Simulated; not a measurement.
Values are calculated unless marked as measured or tabulated.
Species: Np3+. Configuration: [Rn] 5f4. Level of theory: scalar-relativistic Kohn-Sham, B86b exchange with PBE correlation, spin-polarised, spherical densities, finite nucleus; open shells are filled with parallel spins first (spin-orbit coupling, left out, can overturn this in heavy ions); Fermi nuclear charge, rms radius 5.7436 fm (a radial shooting solver on a logarithmic mesh with Libxc functionals).

Normalised radial functions P(r) = r R(r), r in bohr:

```
   r/bohr * 5d up, o 6s down, + 6d up (the largest magnitude, 1.25, reaches the edge; | marks zero, & curves that meet)
0.0008526                             &o
 0.001345                             & o
 0.002139                             & o
 0.003376                             &  o
 0.005326                             &  o
 0.008403                             & o
  0.01326                             &o
  0.02108                           o +*
  0.03327                         o   |+  *
  0.05249                           o | +     *
  0.08281                             |  +o      *
   0.1307                             | + o*
   0.2061                   *   o  +  |
   0.3278                 *       +o  |
   0.5173                             |    +      o*
   0.8161                         o   |     +                    *
    1.288       o              +      |             *
    2.032             +   o           | *
    3.231                  +        o *
    5.098                          +  &
    8.043                             &
```

5d up: eigenvalue -128.54 eV, 2 radial nodes at r = 0.154, 0.420 bohr, <r> = 0.863 bohr, 90 % of the charge inside 1.25 bohr. 6s down: eigenvalue -71.502 eV, 5 radial nodes at r = 0.0151, 0.0622, 0.160, 0.352, 0.762 bohr, <r> = 1.44 bohr, 90 % of the charge inside 2.04 bohr. 6d up (empty): eigenvalue -22.949 eV, 3 radial nodes at r = 0.153, 0.407, 1.04 bohr, <r> = 2.48 bohr, 90 % of the charge inside 3.64 bohr.

Timing: the run behind this needed 0.34 s on one thread of AMD EPYC 7R43. The host was shared, so the time is rough.
